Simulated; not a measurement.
The numbers below are computed, except where a source is named.
U4+, 88 electrons, occupied as [Hg] 5f2 6p5 7s1 (not the ground configuration).

Code: a radial shooting solver on a logarithmic mesh with Libxc functionals. Model: Dirac Kohn-Sham, PW91, spin-unpolarised, spherical densities, finite nucleus; open shells fill j = l - 1/2 first; Fermi nuclear charge, rms radius 5.8571 fm.

Energy parts (hartree):
total: -28063.6860
kinetic: 34316.0752
electron-nucleus: -72232.9991
Hartree: 10332.4484
exchange-correlation: -479.2105

Orbitals (lengths in bohr, moments of r in powers of bohr; <r^-3> diverges for s and p1/2; r(max) is where P^2 peaks; r(90%) holds 90 % of the orbital's charge):
orbital  occ.  eigenvalue (hartree)  r(90%)    r(max)  <r^-3>       <r^4>
1s1/2       2             -4251.774  0.0253  0.008131       -   1.964e-07
2s1/2       2             -795.4394  0.0895   0.04858       -  0.00002664
2p1/2       2             -767.9440  0.0775   0.03464       -  0.00001520
2p3/2       4             -627.2852  0.0910   0.04357   35340  0.00002871
3s1/2       2             -201.9860   0.217    0.1371       -   0.0009472
3p1/2       2             -189.2893   0.209    0.1268       -   0.0008019
3p3/2       4             -156.8837   0.235    0.1446    8764    0.001274
3d3/2       4             -136.4486   0.210    0.1112    1560   0.0008069
3d5/2       6             -129.8713   0.217    0.1159    1200   0.0009215
4s1/2       2             -52.63687   0.459    0.3051       -     0.01924
4p1/2       2             -46.87908   0.462    0.3009       -     0.01957
4p3/2       4             -38.42951   0.513    0.3353    2311     0.02983
4d3/2       4             -29.17138   0.521    0.3231   385.6     0.03135
4d5/2       6             -27.61669   0.536    0.3330   288.8     0.03523
4f5/2       6             -15.45285   0.546    0.2834   71.20     0.03771
4f7/2       8             -15.04779   0.554    0.2877   66.63     0.03991
5s1/2       2             -12.90907   0.942    0.6344       -      0.3481
5p1/2       2             -10.66700   0.988    0.6525       -      0.4177
5p3/2       4              -8.66352    1.10    0.7242   546.3      0.6405
5d3/2       4              -5.35791    1.26    0.7828   75.50       1.079
5d5/2       6              -5.05871    1.30    0.8062   55.83       1.223
5f5/2       2              -1.61593    2.01     1.028   6.828       7.077
5f7/2       0              -1.57892    2.05     1.046   6.295       7.620
6s1/2       2              -3.21620    2.02     1.337       -       7.395
6p1/2       2              -2.53398    2.24     1.447       -       10.98
6p3/2       3              -2.15828    2.50     1.618   101.3       17.06
6d3/2       0              -1.31192    3.25     2.012   10.43       47.84
6d5/2       0              -1.27069    3.34     2.075   7.750       53.51
6f5/2       0              -0.62024    5.62     3.586  0.8071       424.4
6f7/2       0              -0.61580    5.67     3.628  0.7687       438.2
7s1/2       1              -1.18079    4.19     2.849       -       135.8
7p1/2       0              -0.97923    4.72     3.189       -       215.5
7p3/2       0              -0.89025    5.12     3.511   24.88       301.9

The highest occupied level is 7s1/2 at -32.131 eV. The configuration is held as typed, so some empty levels lie below it. Summed over all electrons, <r^2> = 53.04 bohr^2, which gives a Langevin (diamagnetic) susceptibility term of -42 x 10^-6 cm^3/mol. The electron density at the nucleus is 6.136e+06 e/bohr^3. The density falls to 0.001 e/bohr^3 at r = 4.06 bohr.

Timing: the calculation behind this needed 0.24 s of wall time on one thread (processor not recorded).
